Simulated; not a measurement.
Harmonic frequencies (cm⁻¹) at PBE0-D4/def2-TZVP from the program: 155, 378, 421, 486, 608, 617, 688, 733, 868, 886, 954, 959, 1062, 1254, 1370, 1783, 2246, 2271, 3094, 3174, 3377.

Each molecule was computed in one conformer, which needn't be the lowest.

Problem. Which molecule is it?
A. `C=C1N[SiH2]1`
B. `N=C1C[SiH2]1`
C. `N=C=C[SiH3]`
D. `N=CCO`

Solution. B.

Wall times of runs on species here: PBE0-D4/def2-TZVP vibrational analysis (4 runs), 1.7 to 2.1 min each. They ran on 2 threads of Arm Neoverse V1. Shared hosts; development build.
